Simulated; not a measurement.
Reactions of `F[C](F)(F)[Sn]([Cl])([Cl])[Cl]`.

Calculated with an electronic-structure code (gas phase, PBE0-D4/def2-TZVP geometries, no zero-point term in ΔE). CCSD(T)/CBS adds triple-zeta CCSD(T) − MP2 to the extrapolated MP2 energy (def2 sets, frozen cores). This one scheme is used for every species, atoms too. DFT in def2-TZVPP. No spin–orbit coupling; open shells (•) take unrestricted orbitals. Spin–orbit coupling would lower the free atoms: a little for C, Cl, F; strongly for Sn. def2 core potentials past Kr. Bonds to Br, Sn are less sure, by a few kJ/mol each and by 10 to 20 or more in all where they break to atoms, as the def2 sets lack core-valence functions. Scalar relativity is left out up to krypton. One conformer a species, not always the lowest.

```json
{"reaction": "`F[C](F)(F)[Sn]([Cl])([Cl])[Cl]` + HCl → `FC(F)(F)Cl` + `[Cl][SnH]([Cl])[Cl]`", "CCSD(T)/CBS(def2) (kJ/mol)": "17"}
{"reaction": "`F[C](F)(F)[Sn]([Cl])([Cl])[Cl]` + NH₃ → `[NH2][Sn]([Cl])([Cl])[Cl]` + trifluoromethane", "CCSD(T)/CBS(def2) (kJ/mol)": "-66"}
{"reaction": "`F[C](F)(F)[Sn]([Cl])([Cl])[Cl]` → C• + 3 Cl• + 3 F• + Sn•", "CCSD(T)/CBS(def2) (kJ/mol)": "?"}
{"reaction": "`F[C](F)(F)[Sn]([Cl])([Cl])[Cl]` + HCl → tin tetrachloride + trifluoromethane", "CCSD(T)/CBS(def2) (kJ/mol)": "-138"}
{"reaction": "`F[C](F)(F)[Sn]([Cl])([Cl])[Cl]` + H₂O → `OC(F)(F)F` + `[Cl][SnH]([Cl])[Cl]`", "CCSD(T)/CBS(def2) (kJ/mol)": "-30"}
{"reaction": "`F[C](F)(F)[Sn]([Cl])([Cl])[Cl]` + H₂S → `[SH][Sn]([Cl])([Cl])[Cl]` + trifluoromethane", "CCSD(T)/CBS(def2) (kJ/mol)": "?"}
{"reaction": "`F[C](F)(F)[Sn]([Cl])([Cl])[Cl]` + HBr → `[Cl][Sn]([Cl])([Cl])[Br]` + trifluoromethane", "CCSD(T)/CBS(def2) (kJ/mol)": "-156"}
{"reaction": "`F[C](F)(F)[Sn]([Cl])([Cl])[Cl]` → `[Cl][Sn][Cl]` + `FC(F)(F)Cl`", "CCSD(T)/CBS(def2) (kJ/mol)": "?"}
{"reaction": "`F[C](F)(F)[Sn]([Cl])([Cl])[Cl]` → `F[C](F)F`• + `[Cl][Sn]([Cl])[Cl]`•", "CCSD(T)/CBS(def2) (kJ/mol)": "256"}
{"reaction": "`F[C](F)(F)[Sn]([Cl])([Cl])[Cl]` + H₂ → `[Cl][SnH]([Cl])[Cl]` + trifluoromethane", "CCSD(T)/CBS(def2) (kJ/mol)": "-79"}
```

**Question.** Fill in the missing values. (Best estimate.)

**Answer.** Computed: `F[C](F)(F)[Sn]([Cl])([Cl])[Cl]` → C• + 3 Cl• + 3 F• + Sn•: +2670.4 kJ/mol; `F[C](F)(F)[Sn]([Cl])([Cl])[Cl]` + H₂S → `[SH][Sn]([Cl])([Cl])[Cl]` + trifluoromethane: -122.5 kJ/mol; `F[C](F)(F)[Sn]([Cl])([Cl])[Cl]` → `[Cl][Sn][Cl]` + `FC(F)(F)Cl`: +62.3 kJ/mol.

Largest T1 diagnostic: 0.015, for `[Cl][Sn]([Cl])[Cl]`•.

Wall-clock times of runs on species here (2 to 8 atoms): PBE0-D4/def2-TZVPP single point (18 runs), 0.05 to 10 s each on 2 to 4 threads, plus one NVIDIA H100 GPU for one of the runs; PBE0-D4/def2-TZVP relaxation (18 runs), 0.15 to 76 s each on 2 to 4 threads, plus one NVIDIA H100 GPU for one of the runs; CCSD(T)/def2-TZVPP single point (18 runs), 0.1 s to 2.8 min each on 2 to 4 threads, plus one NVIDIA H100 GPU for 2 of the runs; PBE0-D4/def2-TZVP vibrational analysis (17 runs), 0.15 s to 8.9 min each on 2 to 4 threads, plus one NVIDIA H100 GPU for one of the runs. They ran on various AMD EPYC and Arm Neoverse processors (where recorded). Some hosts and some GPUs were shared, and the program was a development build.
